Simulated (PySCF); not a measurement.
Method: PySCF with PBE-D3(BJ)/def2-TZVP // B3LYP-D3(BJ)/def2-TZVP. Isolated molecules, 0 K electronic values unless said otherwise. One relaxed conformer stands for a flexible species; it need not be the lowest. Delta-SCF ions had no search for a lower state. Excitations are Tamm–Dancoff values on a coarser integration grid. The basis has no diffuse functions, so Rydberg states are missing or too high.

Reference species (SMILES): `C[SiH](O)O` (O–Si–O–H torsion 118°, O–Si–O–H torsion -51°) (neutral, multiplicity 1).

```
Property                                   Value
--------------------------------------  --------
S1–T1 gap (TDA)                          0.26 eV
vertical ionisation energy (Delta-SCF)  10.05 eV
```

Changed species: `OC(O)[SiH3]` (H–O–C–Si torsion 176°, Si–C–O–H torsion 58°).

**Question.** Predict the effect on the S1–T1 gap (TDA) and vertical ionisation energy (Delta-SCF).

**Answer.** the S1–T1 gap (TDA) rises by 0.05 eV, to 0.31 eV; the vertical ionisation energy (Delta-SCF) falls by 0.33 eV, to 9.72 eV.
